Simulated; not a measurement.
Question: Predict a relaxed structure of [closo-1-(OMe)B7H6]2- (CH9B7O²⁻), charge -2, singlet, at PBE-D4/def2-SVPD.

Answer: 
```tsv
atom	x (Å)	y (Å)	z (Å)
B1	0.0615	1.3754	0.2209
B2	0.4850	0.1547	1.2868
B3	-0.0823	-0.3519	-0.3840
B4	-1.8257	-0.5529	0.0793
B5	-0.6857	-1.0326	1.2062
B6	-1.2592	0.6999	1.2883
B7	-1.3706	0.9421	-0.5193
H8	0.6970	2.4127	0.0313
H9	1.4825	0.1485	2.0085
O10	0.6725	-1.0225	-1.4509
C11	2.0136	-0.6686	-1.5295
H12	2.1583	0.4279	-1.7184
H13	2.4991	-1.2333	-2.3651
H14	2.5734	-0.8939	-0.5837
H15	-2.8333	-1.1819	-0.2410
H16	-0.7063	-2.0799	1.8521
H17	-1.8972	1.2583	2.1802
H18	-1.9826	1.5981	-1.3616
```
 This is one stationary point.

A multiply charged anion in the gas phase is held together partly by the finite basis. The highest occupied level of the charge -2 singlet lies above zero (up to 3.43 eV). The electron is either unbound and held by the finite basis, or the level is raised by self-interaction error.

Time and hardware: the PBE-D4/def2-SVPD relaxation behind this (18 atoms in its input) took 60 s on 4 threads of Intel Xeon Platinum 8259CL. The command was `dft run in.yaml --threads 4 --pin off --events-out ev --progress --plain --max-ram 8704MiB`. The host was shared, and the program was a development build.
